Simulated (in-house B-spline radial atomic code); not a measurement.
# Ionising Ra with different functionals

Computed with an all-electron radial atomic-structure program (B-spline basis): four-component Dirac-Coulomb Hamiltonian, Fermi nucleus of rms radius 5.7211 fm, spin-restricted, spherical fractional occupations for the functionals, and exact exchange of hybrids averaged over the configuration. The ionisation energy is the difference of two self-consistent energies, [Rn] 7s2 → [Rn] 7s1, without Breit or QED terms; ε is the level of the shell that loses the electron (mean over j).

```tsv
method	rung	ΔSCF (eV)	-ε(7s) (eV)
B97-1	global hybrid	?	?
PBE0	global hybrid	?	?
wB97X	range-separated hybrid	5.28	5.23
LC-wPBE	range-separated hybrid	5.07	5.21
```

What does PBE0 give?

ΔSCF 5.30 eV, and -ε(7s) = 3.76 eV.

What does B97-1 give?

ΔSCF 5.28 eV, and -ε(7s) = 3.60 eV.

Among the functionals, which spreads more, the ΔSCF values or the orbital energies?

The orbital energies: ΔSCF values span about 0.23 eV and the orbital energies 1.63 eV; here energy differences depend much less on the functional than eigenvalues do.

How do they compare with the NIST value?

NIST lists 5.278 eV (measured, ground level to ground level). Errors run from -0.21 to +0.03 eV; B97-1 is closest (+0.00 eV), but part of that can be cancellation, since the calculations leave out Breit-QED terms, spin polarisation.

Timing: 4 timed runs behind this needed 3.4 to 22 s of wall time each, on one thread (processor not recorded).
